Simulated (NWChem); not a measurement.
```tsv
	SMILES	formula	geometry optimised at
A	F[SiH](F)N[SiH](F)F	Si2NH3F4	PBE0/def2-SVP
B	[Ge]([F])([F])([GeH3])[F]	Ge2H3F3	PBE0/def2-SVP
C	[O]=[Mo]([F])([F])=[S]	MoSOF2	PBE0/def2-SVP
D	C=C=C(C#C)F	C5H3F	PBE-D3(BJ)/def2-SVP
```

Question: Rank by vertical ionisation energy (ΔSCF), lowest first, as NWChem gives it at B3LYP/def2-SVP; def2 core potentials past Kr. Flexible species stand in one conformer each, which need not be the lowest.

Answer: D (9.03 eV), C (10.70 eV), A (11.27 eV), B (11.66 eV)
